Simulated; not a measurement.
Reactions of C$_{2}$H$_{4}$BCl (`C=CBCl`).

Isolated molecules relaxed with PBE0-D4/def2-TZVP; ΔE leaves out vibrations. CCSD(T)/CBS adds triple-zeta CCSD(T) − MP2 to the extrapolated MP2 energy (def2 sets, frozen cores). This one scheme is used for every species. DFT in def2-TZVPP. def2 core potentials past Kr. For Se, Sn outer-core shells are correlated without core-valence functions, which leaves a few kJ/mol of doubt a bond. Scalar relativity is left out up to krypton. One conformer a species, not always the lowest.

```tsv
reaction	PBE-D4 (eV)	CCSD(T)/CBS(def2) (eV)
`C=CBCl` + CH₃OH → `COBCl` + `C=C`	-1.16	-1.21
`C=CBCl` + CH₃SH → `CSBCl` + `C=C`	-0.67	-0.62
`C=CBCl` + `OCCO[SiH3]` → `[SiH3]OBCl` + `C=CCCO`	-1.59	-1.68
`C=CBCl` + `[SiH3][SeH]` → `[SiH3][Se]BCl` + `C=C`	-0.47	-0.48
`C=CBCl` + `BN[SiH3]` → `BN([SiH3])C=C` + `BCl`	0.74	0.77
`C=CBCl` + `[CH3][SnH3]` → `ClB[CH2][SnH3]` + `C=C`	-0.03	-0.07
`C=CBCl` + H₂Se → `ClB[SeH]` + `C=C`	-0.50	-0.50
`C=CBCl` + `BC` → `BCBCl` + `C=C`	0.09	0.07
`C=CBCl` + H₂Se → `C=CB[SeH]` + HCl	0.08	0.09
```

Largest T1 diagnostic: 0.013, for `BN([SiH3])C=C`.

Wall-clock times of runs on species here: PBE0-D4/def2-TZVP vibrational analysis (18 runs), 1.5 s to 3.2 min each. They ran on 2 to 4 threads of various AMD EPYC, Arm Neoverse and Intel Xeon processors (where recorded), plus one NVIDIA H100 GPU for one of the runs. Some shared hosts and GPUs; development build.
